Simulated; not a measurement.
One change: `C[O][Zn][NH2]` becomes `C[O][Mg][NH2]`.

PBE0-D4/def2-TZVP geometries, multiplicity 1. Each molecule was computed in one conformer, which needn't be the lowest.

Scalar relativity is left out up to krypton.

```tsv
property	`C[O][Zn][NH2]`
LUMO energy (ωB97M-V/def2-TZVPP) / eV	0.82
HOMO energy (B3LYP/def2-TZVPP) / eV	-6.85
size of the dipole moment (B3LYP/def2-TZVPP) / D	2.13
HOMO energy (ωB97M-V/def2-TZVPP) / eV	-9.45
size of the dipole moment (PBE/def2-TZVPP) / D	2.01
HOMO energy (PBE0/def2-TZVPP) / eV	-7.07
```

Q: What does the change do to each property? (Estimate.)

A: The calculation gave: 
```
                                        property  `C[O][Mg][NH2]`  shift
           LUMO energy (ωB97M-V/def2-TZVPP) / eV             0.33  -0.49
             HOMO energy (B3LYP/def2-TZVPP) / eV            -6.10   0.75
size of the dipole moment (B3LYP/def2-TZVPP) / D             0.64  -1.49
           HOMO energy (ωB97M-V/def2-TZVPP) / eV            -8.73   0.72
  size of the dipole moment (PBE/def2-TZVPP) / D             0.71  -1.30
              HOMO energy (PBE0/def2-TZVPP) / eV            -6.33   0.74
```

With PBE0 the HOMO rises by 0.74 eV and the LUMO falls by 0.26 eV, so the gap narrows by about 1.00 eV. PBE moves the HOMO by 0.73 eV and ωB97M-V by 0.72 eV. Dipoles are sizes alone; their direction can turn.

B3LYP here is the variant with VWN-RPA as its local correlation; programs differ in this.

Positive LUMOs are unbound, so they and the gaps depend on the basis.

Wall-clock times of runs on species here (9 atoms): PBE0-D4/def2-TZVPP single point (2 runs), 0.9 to 2.4 s each; B97M-V/def2-TZVPP single point (2 runs), 2.2 to 8 s each; wB97M-V/def2-TZVPP single point (2 runs), 3.1 to 10 s each; PBE0-D4/def2-TZVP relaxation (2 runs), 14 to 18 s each; PBE0-D4/def2-TZVP vibrational analysis (2 runs), 45 to 92 s each. They ran on 4 threads of AMD EPYC 9R45 or Arm Neoverse N1. The hosts were shared, and the program was a development build.
